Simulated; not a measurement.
The numbers below are computed, except where a source is named.
Task: Rf6+, configuration [Rn] 5f12 (the NIST ground configuration). Code: a radial shooting solver on a logarithmic mesh with Libxc functionals. Model: Dirac Kohn-Sham, relativistic LDA (MacDonald-Vosko exchange, VWN5 correlation), spin-unpolarised, spherical densities, finite nucleus; open shells fill j = l - 1/2 first; Fermi nuclear charge, rms radius 5.95 fm (estimated from 0.836 A^(1/3) + 0.57 fm).

Spin-orbit splittings of the eigenvalues, e(l+1/2) - e(l-1/2), with zeta = 2 splitting/(2l+1) and mean radii in bohr:

shell  occ.  splitting (eV)  zeta (eV)  <r> j=l-1/2  <r> j=l+1/2
2p        6            7061       4707      0.03687      0.04880
3p        6            1681       1121       0.1135       0.1348
3d       10           314.7      125.9       0.1153       0.1213
4p        6           465.0      310.0       0.2585       0.2985
4d       10               ?          ?       0.2909       0.3021
4f       14           23.15      6.614       0.2827       0.2880
5p        6           126.0      83.97       0.5396       0.6218
5d       10           18.67      7.469       0.6699       0.6967
5f       12           3.290     0.9400       0.8759       0.8966
6p        6           23.77      15.84        1.205        1.410

Estimate the 4d splitting.

Result: 81.04 eV (zeta = 32.42 eV).

Time and hardware: the run behind this needed 0.18 s on one thread (processor not recorded).
